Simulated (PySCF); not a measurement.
Gas-phase reaction: 2 Ga₂H₆ + 3 C₄H₈ (1-butene) = 4 Ga(CH₃)₃

Energies from PySCF, thermal terms from the rigid-rotor harmonic-oscillator model, ideal gas at 1 bar. S°(298 K) at PBE0/def2-TZVP differs from the NASA 1993 table for C₄H₈ (1-butene) (-15 J/mol/K); whether the harmonic model or the table's entry is off was not settled. † marks an energy on the PBE0/def2-TZVP geometry and frequencies; other levels use their own. MP2 freezes the core. All species are closed-shell singlets. B3LYP is the form with VWN-RPA correlation. Ga: all electrons, no relativistic terms. Methyl groups turn as free rotors in Ga(CH₃)₃. Ga₂H₆: computed as isolated molecules; such fragments, hydroxides, amides, oligomers or adducts are transient or little studied in the gas. MP2 isn't extrapolated to the basis-set limit; its ΔH°(298 K) is -390.6 kJ in def2-SVP and -485.3 kJ in def2-TZVPP. The harmonic model lacks anharmonicity and excited electronic states, which grow with temperature; levels with a mode under 35 cm⁻¹ are left out. Internal rotation in C₄H₈ (1-butene) is treated as a harmonic vibration of one conformer, which makes the entropy rough.

ΔH° and ΔS° at 298 K: B3LYP/def2-TZVP† -394 kJ, -47 J/K; HF/def2-TZVP† -346 kJ, -47 J/K; MP2/def2-SVP† -391 kJ, -47 J/K; MP2/def2-TZVPP† -485 kJ, -47 J/K; PBE/def2-SVP -348 kJ, -44 J/K; PBE0/def2-QZVP† -425 kJ, -47 J/K.

Problem. With the heat capacities included, give log10 K (1 bar) at 500, 600, 1200, 1600, 1800 K from B3LYP/def2-TZVP†, HF/def2-TZVP†, MP2/def2-SVP†, MP2/def2-TZVPP†, PBE/def2-SVP, PBE0/def2-QZVP†.

Solution. 
```tsv
T (K)	B3LYP/def2-TZVP†	HF/def2-TZVP†	MP2/def2-SVP†	MP2/def2-TZVPP†	PBE/def2-SVP	PBE0/def2-QZVP†
500	38.7	33.8	38.4	48.3	34.2	42.0
600	31.9	27.8	31.6	39.9	28.1	34.6
1200	14.4	12.3	14.3	18.4	12.5	15.8
1600	9.7	8.2	9.6	12.7	8.3	10.7
1800	8.1	6.7	8.0	10.8	6.9	9.0
```
